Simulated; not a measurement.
C3H7FOSi can be A, `C[Si]1(F)CCO1`, or B, `FC1([SiH3])COC1`.

Calculated with an electronic-structure code (gas phase, PBE0-D4/def2-TZVP geometries, no zero-point term in ΔE). CCSD(T)/CBS adds triple-zeta CCSD(T) − MP2 to the extrapolated MP2 energy (def2 sets, frozen cores). DFT in def2-TZVPP. B3LYP here is the variant with VWN-RPA as its local correlation; programs differ in this.

A:

Z-matrix (Å, degrees):
```
Si
F 1 1.598
C 1 1.863 2 114.3
O 1 1.655 2 112.3 3 -91.9
C 1 1.845 2 106.6 3 140.5
C 1 2.258 2 120.8 3 -48.0
H 3 1.089 1 117.1 2 3.8
H 3 1.089 1 117.2 2 136.9
H 5 1.092 1 110.9 2 -177.5
H 5 1.093 1 110.0 2 62.8
H 5 1.093 1 111.0 2 -56.6
H 6 1.092 1 123.9 2 -3.1
H 6 1.092 1 126.2 2 -171.4
```

B:

Z-matrix (Å, degrees):
```
C
Si 1 1.897
C 1 1.532 2 117.3
C 1 1.532 2 117.3 3 -97.6
F 1 1.389 2 109.0 3 131.2
H 2 1.486 1 107.7 3 48.8
H 2 1.485 1 109.4 3 -70.7
H 2 1.485 1 109.4 3 168.3
O 3 1.432 1 91.4 2 -107.0
H 3 1.097 1 111.5 2 138.0
H 3 1.094 1 118.4 2 9.2
H 4 1.097 1 111.5 2 -138.0
H 4 1.094 1 118.4 2 -9.1
```

Question: Which is lower in electronic energy at CCSD(T)/CBS, and by how much? (Estimate.)

Answer: The calculation gave: A, by 478.0 kJ/mol.

Question: Give E(B) − E(A) in kJ/mol with CCSD/def2-TZVPP, CCSD(T)/def2-TZVPP, B3LYP-D4, HF/def2-TZVPP, MP2/def2-TZVPP, PBE-D4, B3LYP. (Estimate.)

Answer: Computed: CCSD/def2-TZVPP 472.5, CCSD(T)/def2-TZVPP 470.2, B3LYP-D4 462.2, HF/def2-TZVPP 469.8, MP2/def2-TZVPP 492.4, PBE-D4 447.1, B3LYP 463.3. None reverses the order clearly.

Largest T1 diagnostic: 0.012.

From PBE to PBE0 (25 % exact exchange), in def2-TZVPP and without D4, E(B) − E(A) moves by +13.4 kJ/mol.

Wall-clock times of runs on species here (13 atoms): PBE-D4/def2-TZVPP single point (2 runs), 2 to 2.6 s each; PBE0-D4/def2-TZVPP single point (2 runs), 2.2 to 3.2 s each; B3LYP-D4/def2-TZVPP single point (2 runs), 2 to 3.5 s each; CCSD(T)/def2-TZVPP single point (2 runs), 6 to 6.5 s each; PBE0-D4/def2-TZVP relaxation (2 runs), 12 to 14 s each. They ran on one NVIDIA H100 GPU, with 2 threads of AMD EPYC 7R13. The hosts and some GPUs were shared, so the times are rough. The program was a development build.
